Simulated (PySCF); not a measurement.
**How exact exchange moves a shielding**

Molecule: SMILES [Ge]([C]#C)([NH2])([F])[F], C2H3F2GeN.

Bonds (- single, = double, # triple, : aromatic): C1#C2 1.214 Å, C2-Ge3 1.876 Å, Ge3-N4 1.786 Å, Ge3-F5 1.722 Å, Ge3-F6 1.730 Å. C1 carries H7; N4 carries H8, H9.

GIAO shieldings (ppm, equivalent atoms averaged) in PySCF 2.14.0 with density-fitted response routines on the PBE0-D3(BJ)/def2-SVP geometry, basis pcSseg-2, gas phase, non-relativistic:

```csv
functional,exact exchange (%),σ(C2),σ(Ge3),σ(N4),σ(F5/F6)
BLYP,0,96.7,1286.0,221.1,307.0
BP86,0,99.9,1290.3,224.0,307.4
PBE,0,99.6,1299.3,225.4,308.0
B3LYP,20,99.5,1342.0,228.9,328.3
PBE0,25,103.2,1370.2,234.7,334.5
BHandHLYP,50,104.1,1427.8,238.8,354.2
HF,100,112.8,1565.0,252.5,388.0
```

Task: Fit each shielding as a line in the percentage of exact exchange.

Result: σ(C2) = 98.4 + 0.14 x (rms 1.4 ppm); σ(Ge3) = 1292.6 + 2.73 x (rms 5.5 ppm); σ(N4) = 224.1 + 0.29 x (rms 1.8 ppm); σ(F5/F6) = 309.8 + 0.82 x (rms 3.0 ppm). The functionals also differ in their semilocal parts, which the line can't hold; Hartree–Fock has no correlation at all.

Task: What does the line predict for mPW1PW91 (25 %), and what does the run give?

Result: σ(C2): 101.9 predicted, 102.8 computed; σ(Ge3): 1360.8 predicted, 1366.0 computed; σ(N4): 231.3 predicted, 233.8 computed; σ(F5/F6): 330.3 predicted, 334.8 computed ppm.

Time and hardware: 8 timed runs behind this (inputs of 9 atoms) took 25 to 44 s of wall time each (median 38 s), on one thread of Arm Neoverse V2. Among them: HF/pcSseg-2 NMR shielding, 25 s; BHandHLYP/pcSseg-2 NMR shielding, 37 s; BLYP/pcSseg-2 NMR shielding, 43 s; PBE/pcSseg-2 NMR shielding, 44 s. The times give a sense of scale, and aren't a controlled comparison. The hosts were shared with other jobs, which can slow a run.
